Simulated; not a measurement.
Reactions of `N=CC1CO1`.

Calculated with an electronic-structure code (gas phase, PBE0-D4/def2-TZVP geometries, no zero-point term in ΔE). CBS: MP2 limit from def2 TZ/QZ plus the TZ coupled-cluster correction, frozen cores. This one scheme is used for every species. Functionals use def2-TZVPP. B3LYP here is the variant with VWN-RPA as its local correlation; programs differ in this. For Ge, Se outer-core shells are correlated without core-valence functions, which leaves a few kJ/mol of doubt a bond. Scalar relativity is left out up to krypton. Each species was taken in one conformer, which may not be the lowest.

```csv
reaction,B2PLYP (kJ/mol),B3LYP-D4 (kJ/mol),HF/CBS(def2) (kJ/mol),ωB97X-V (kJ/mol),CCSD(T)/CBS(def2) (kJ/mol)
`N=CC1CO1` + `[OH][GeH3]` → `[GeH3][O]C1CO1` + `C=N`,49,46,44,45,50
`N=CC1CO1` + `C#CO` → `C#COC=N` + `C1CO1`,12,11,17,13,17
`N=CC1CO1` + H₂ → `C=N` + `C1CO1`,-24,-20,-41,-20,-20
`N=CC1CO1` + H₂Se → `[SeH]C1CO1` + `C=N`,44,44,51,46,43
```

Largest T1 diagnostic: 0.015, for `C#COC=N`.

Wall times of runs on species here: PBE0-D4/def2-TZVP vibrational analysis (9 runs), 0.15 s to 1.8 min each. They ran on 2 to 4 threads of various AMD EPYC, Arm Neoverse and Intel Xeon processors (where recorded). Some shared hosts; development build.
